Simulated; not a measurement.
C6H18GaSb⁺, that is Ga(SbMe3)Me3 with one electron fewer. Total charge 1; doublet. Geometry PBE-D4/def2-SVP; atoms count from 1.

```xyz
26

Ga   -0.5202   -1.1927   -0.9397
Sb    0.5686    0.6091    0.8437
C    -0.8128    1.8552    1.9374
C     1.6989   -0.3076    2.4382
C     1.9750    2.0447    0.0594
H    -0.2382    2.4755    2.6516
H    -1.5287    1.2157    2.4871
H    -1.3613    2.5090    1.2332
H     1.0391   -0.9840    3.0132
H     2.5407   -0.8825    2.0089
H     2.0860    0.4925    3.0975
H     2.8057    1.5100   -0.4384
H     1.4657    2.7021   -0.6703
H     2.3672    2.6510    0.8983
C    -1.8403    0.2536   -2.2400
H    -2.2593   -0.5047   -2.9215
H    -1.0558    0.9140   -2.6437
H    -2.5074    0.6510   -1.4581
C    -1.9717   -2.1547   -0.0058
H    -2.5479   -2.7697   -0.7249
H    -2.6598   -1.4700    0.5259
H    -1.4972   -2.8304    0.7387
C     0.8594   -1.6209   -2.2885
H     1.6299   -2.2469   -1.7879
H     1.3488   -0.7151   -2.6947
H     0.4155   -2.2040   -3.1195
```

In the def2 sets Sb takes a core potential; there is no spin–orbit coupling.

Q: Estimate the Mulliken populations from the PBE0/def2-TZVP orbitals of the program.

A: 
| atom | charge (e) | spin (α − β) |
| --- | --- | --- |
| Ga1 | 0.19 | 0.10 |
| Sb2 | 0.53 | 0.00 |
| C3 | -0.54 | 0.00 |
| C4 | -0.54 | 0.01 |
| C5 | -0.54 | 0.00 |
| H6 | 0.18 | 0.00 |
| H7 | 0.18 | 0.00 |
| H8 | 0.17 | 0.00 |
| H9 | 0.18 | 0.00 |
| H10 | 0.18 | 0.00 |
| H11 | 0.18 | 0.00 |
| H12 | 0.18 | 0.00 |
| H13 | 0.17 | 0.00 |
| H14 | 0.18 | 0.00 |
| C15 | -0.35 | 0.83 |
| H16 | 0.20 | -0.02 |
| H17 | 0.19 | -0.02 |
| H18 | 0.19 | -0.02 |
| C19 | -0.46 | 0.05 |
| H20 | 0.18 | 0.00 |
| H21 | 0.16 | 0.00 |
| H22 | 0.17 | 0.01 |
| C23 | -0.46 | 0.05 |
| H24 | 0.17 | 0.01 |
| H25 | 0.16 | 0.00 |
| H26 | 0.18 | 0.00 |
Mulliken values depend strongly on the basis.

Q: Where does the spin sit?

A: Summed by element: Ga 0.10, Sb 0.00, C 0.93, H -0.03, of 1 unpaired in all. Largest on single atoms: C15 0.83, Ga1 0.10, C23 0.05.

Q: And the Mayer bond orders between heavy atoms (over 0.3)?

A: Ga1–Sb2 0.61 (2.76 Å); Ga1–C15 0.38 (2.35 Å); Ga1–C19 1.02 (1.98 Å); Ga1–C23 1.02 (1.98 Å); Sb2–C3 0.97 (2.16 Å); Sb2–C4 0.97 (2.16 Å); Sb2–C5 0.97 (2.16 Å).
